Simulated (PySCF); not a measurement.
CH$_{3}$, charge +1, singlet, geometry from GFN2-xTB (a state made from the parent by changing its charge).

The PySCF input:
```python
from pyscf import gto, scf, dft
import numpy

mol = gto.M(
    atom='''
C     0.00000000    0.00000000    0.00000000
H    -0.02919909    1.10223453   -0.00753304
H     0.96917603   -0.52580274    0.00772045
H    -0.93997694   -0.57643180   -0.00018741
''',
    basis='6-311++g**',
    charge=1,
    verbose=4,
)
print('smallest overlap eigenvalue', numpy.linalg.eigvalsh(mol.intor('int1e_ovlp'))[0])

mf = dft.RKS(mol)
mf.xc = 'tpss'
mf = mf.density_fit(auxbasis='def2-universal-jkfit')
mf.kernel()
```

Problem. What is the computed total energy (DF-TPSS/6-311++G** in PySCF)?

Solution. -39.4976 Eh

Problem. What HOMO energy does DF-TPSS/6-311++G** give?

Solution. -20.14 eV

Problem. What number of basis functions does DF-TPSS/6-311++G** give?

Solution. 43
